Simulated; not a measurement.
The numbers below are computed, except where a source is named.
Q: Rn LXXXI, configuration [He] 2s2 2p2. Code: a radial shooting solver on a logarithmic mesh with Libxc functionals. Model: scalar-relativistic Kohn-Sham, r2SCAN, spin-polarised, spherical densities, finite nucleus; open shells are filled with parallel spins first (spin-orbit coupling, left out, can overturn this in heavy ions); meta-GGA in the generalised Kohn-Sham scheme; Fermi nuclear charge, rms radius 5.6915 fm. Some entries of the table are withheld. Estimate them.

orbital,occ.,eigenvalue (eV),<r^2> (bohr^2),<1/r> (bohr^-1)
1s up,1,-108503.8,0.0003136,109.4
1s down,1,-108437.3,0.0003131,109.5
2s up,1,-26696.22,0.004457,26.62
2s down,1,-26586.17,0.004473,26.54
2p up,2,-24090.49,0.003773,22.95
2p down,0,-23961.39,0.003794,22.90
3s up,0,-11192.22,(1),10.98
3s down,0,-11117.55,(2),11.05
3p up,0,-10429.58,0.02389,9.921
3p down,0,-10348.92,0.02371,9.991

A: 
(1) 3s up <r^2> (bohr^2): 0.02416
(2) 3s down <r^2> (bohr^2): 0.02399

Cost: the run behind this took 0.06 s on one thread (processor not recorded).
